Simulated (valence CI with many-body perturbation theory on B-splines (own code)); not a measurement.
Values are calculated unless marked as measured or tabulated.
Ladder of approximations for Lr⁹⁰⁺

Level of theory: configuration interaction combined with many-body perturbation theory (CI+MBPT): three valence electrons over a frozen Dirac-Fock core [Ne], a basis of 11 s, 11 p, 9 d, 7 f, 5 g, 2 h, 1 i functions for each j, with the one-electron correlation potential Σ1, the two-electron term Σ2, the three-electron term Σ3, Breit, model QED; selected CI, second order for the rest (own B-spline code, finite nucleus).

The last digits are not significant, and no measured levels were compared; by estimate large intervals hold to a few tenths of a per cent, small ones and those within an open d or f shell to about a per cent.

Each rung adds one term. CI alone is the Dirac-Coulomb CI over the frozen core; QED comes last and gives the full result, which names the levels. Energies are above (3s^2 3p1/2) J=1/2 on the same rung, in Ry.

Levels are named by their leading jj configuration (3d3/2^4 stands for four electrons in 3d with j = 3/2), which in mixed levels can hold well under half, so a name can repeat and another be missing. Letters in brackets count levels of one name in rising energy.

```csv
Level,CI alone,+ Σ1,+ Σ2,+ Σ3,+ Breit,Full
(3s 3p1/2^2) J=1/2,21.67,21.64,21.63,21.63,22.78,21.69
(3s^2 3p3/2) J=3/2,141.14,141.18,141.20,141.20,139.66,139.66
(3s 3p1/2 3p3/2) J=3/2 [a],159.06,159.07,159.11,159.11,158.65,157.60
(3s 3p1/2 3p3/2) J=5/2,161.41,161.42,161.43,161.44,160.81,159.74
(3s 3p1/2 3p3/2) J=3/2 [b],163.00,163.01,163.02,163.02,162.11,161.32
(3s 3p1/2 3p3/2) J=1/2,164.68,164.69,164.66,164.66,164.23,163.16
(3s^2 3d3/2) J=3/2,168.64,168.65,168.61,168.60,167.40,166.78
(3s 3p1/2 3d3/2) J=3/2 [a],182.80,182.78,182.80,182.80,182.38,180.95
(3s 3p1/2 3d3/2) J=5/2,185.35,185.33,185.33,185.33,184.66,183.27
(3p1/2^2 3p3/2) J=3/2,185.17,185.15,185.13,185.13,185.32,183.48
(3s 3p1/2 3d3/2) J=1/2,188.49,188.47,188.44,188.43,187.99,186.60
(3s 3p1/2 3d3/2) J=3/2 [b],190.15,190.13,190.07,190.07,189.91,188.27
(3s^2 3d5/2) J=5/2,194.87,194.91,194.89,194.88,192.73,192.48
(3p1/2^2 3d3/2) J=3/2,208.89,208.84,208.80,208.80,209.46,207.00
(3s 3p1/2 3d5/2) J=5/2 [a],213.19,213.20,213.19,213.19,212.16,210.83
(3s 3p1/2 3d5/2) J=7/2,215.25,215.26,215.24,215.23,213.97,212.64
(3s 3p1/2 3d5/2) J=5/2 [b],216.29,216.30,216.28,216.28,215.14,213.81
(3s 3p1/2 3d5/2) J=3/2,216.46,216.47,216.44,216.43,215.45,214.11
(3p1/2^2 3d5/2) J=5/2,238.94,238.92,238.86,238.86,238.91,236.52
```

(1) How does the ionisation energy move along the ladder, and which term matters most?

Results:

(1) CI alone 15615, + Σ1 15616, + Σ2 15617, + Σ3 15616, + Breit 15580, + QED 15576 eV. The largest step is Breit, -36 eV. NIST lists 15600 ± 300 eV (theoretical).

The run behind this took 1.7 min on one thread of Arm Neoverse V1. The host was shared with other jobs.
